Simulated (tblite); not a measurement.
Species: C₇H₁₅OP.
Numbering: `[CH3:1][CH2:2][P:3]1[CH2:4][C@@H:5]([O:6][CH3:7])[C@@H:8]1[CH3:9]` (hydrogens: H10, H11, H12 on C1; H13, H14 on C2; H15, H16 on C4; H17 on C5; H18, H19, H20 on C7; H21 on C8; H22, H23, H24 on C9)

Cartesian coordinates in Å at the GFN2-xTB level; atoms count from 1:
```
atom  x, y, z in Å
C1     3.2614    0.3756   -0.7020
C2     2.1773    0.8875    0.2378
P3     1.1579   -0.5203    0.9137
C4    -0.3685    0.4146    1.4829
C5    -1.2282   -0.2244    0.3707
O6    -2.0637    0.6570   -0.3384
C7    -3.2222    1.0239    0.3650
C8    -0.0767   -0.7417   -0.5048
C9    -0.2507   -2.1344   -1.0794
H10    2.8179   -0.1492   -1.5463
H11    3.9225   -0.3152   -0.1826
H12    3.8567    1.2030   -1.0845
H13    1.5243    1.5967   -0.2782
H14    2.6329    1.3950    1.0930
H15   -0.2687    1.4915    1.3446
H16   -0.6970    0.2083    2.5009
H17   -1.8228   -1.0597    0.7723
H18   -2.9795    1.5369    1.3032
H19   -3.8385    0.1449    0.5942
H20   -3.7795    1.6987   -0.2818
H21    0.1136   -0.0210   -1.3043
H22    0.6365   -2.4276   -1.6372
H23   -1.1088   -2.1620   -1.7492
H24   -0.4078   -2.8583   -0.2819
```

Method: GFN2-xTB as coded in tblite; computed harmonic values from a numerical Hessian at the method's own geometry, unscaled. This tight-binding method is rough: wavenumbers can miss measured ones by several per cent, in bad cases by 10 to 20. One conformer, not necessarily the lowest.

Harmonic wavenumbers (cm⁻¹): 31.8, 66.8, 90.9, 151.3, 168.4, 189.5, 199.4, 209.8, 235.5, 267.0, 314.8, 353.9, 396.6, 486.0, 520.3, 677.9, 694.8, 745.0, 772.5, 812.4, 895.5, 974.4, 981.6, 1011.0, 1014.5, 1023.2, 1053.2, 1071.2, 1098.0, 1117.0, 1123.3, 1136.5, 1150.5, 1171.5, 1197.8, 1222.1, 1247.3, 1250.6, 1292.4, 1331.5, 1404.0, 1405.6, 1408.9, 1434.2, 1443.9, 1471.2, 1490.5, 1492.1, 1495.6, 1497.6, 1500.0, 2844.5, 2893.5, 2920.3, 2934.3, 2941.7, 2947.0, 2976.9, 2985.2, 3014.8, 3017.1, 3021.8, 3023.6, 3024.0, 3028.0, 3033.1.

A = 2170, B = 827.9, C = 731.6 MHz; mass 146.086 u (most abundant isotopes); point group C1, symmetry number 1.

Q: What is the zero-point energy?

A: Half the sum of the wavenumbers: 45199 cm⁻¹ = 129.23 kcal/mol.

Q: Give the ideal-gas entropy at 273.15 K and 1 bar in the rigid-rotor, harmonic-oscillator model (classical rotation).

A: Translation 40.44, rotation 29.62, vibration 33.07: S = 103.1 cal/(mol K).

Q: And Cp and H(273.15 K) − H(0)?

A: Cp = 41.16 cal/(mol K), of which vibrations give 33.21 (their classical limit is 66 R = 131.2); H(273.15 K) − H(0) = 6.90 kcal/mol without the zero-point energy, 4.73 from vibrations.

Q: Blend soft modes into free rotors: weight 1/[1 + (100 cm⁻¹/ν̃)⁴] for the oscillator and the rest for a rotor with moment μB/(μ + B), μ = h/(8π²ν), B = 10⁻⁴⁴ kg m². What vibrational entropy results?

A: 30.36 cal/(mol K) in place of 33.07, which changes −T·S at 273.15 K by +0.74 kcal/mol.

Q: How do the functions run with temperature in this model?

A: 
```json
{"T (K)": "100", "S (cal/(mol K))": "73.0", "Cp (cal/(mol K))": "21.9", "H − H(0) (kcal/mol)": "1.43", "G − H(0) (kcal/mol)": "-5.86", "ln q(vib)": "2.27"}
{"T (K)": "200", "S (cal/(mol K))": "91.7", "Cp (cal/(mol K))": "32.9", "H − H(0) (kcal/mol)": "4.20", "G − H(0) (kcal/mol)": "-14.14", "ln q(vib)": "5.57"}
{"T (K)": "300", "S (cal/(mol K))": "107.1", "Cp (cal/(mol K))": "44.4", "H − H(0) (kcal/mol)": "8.05", "G − H(0) (kcal/mol)": "-24.09", "ln q(vib)": "8.79"}
{"T (K)": "500", "S (cal/(mol K))": "135.4", "Cp (cal/(mol K))": "67.5", "H − H(0) (kcal/mol)": "19.32", "G − H(0) (kcal/mol)": "-48.39", "ln q(vib)": "15.03"}
{"T (K)": "800", "S (cal/(mol K))": "172.7", "Cp (cal/(mol K))": "91.2", "H − H(0) (kcal/mol)": "43.41", "G − H(0) (kcal/mol)": "-94.77", "ln q(vib)": "24.06"}
{"T (K)": "1000", "S (cal/(mol K))": "194.3", "Cp (cal/(mol K))": "101.7", "H − H(0) (kcal/mol)": "62.75", "G − H(0) (kcal/mol)": "-131.51", "ln q(vib)": "29.73"}
```

q(vib) and H(0) count from the zero-point level.

Hindered rotation and anharmonicity are outside this model. Other conformers, if any are populated, would add a mixing term that is left out. The structure is chiral; the term R ln 2 for an equal mix with its mirror image is left out.
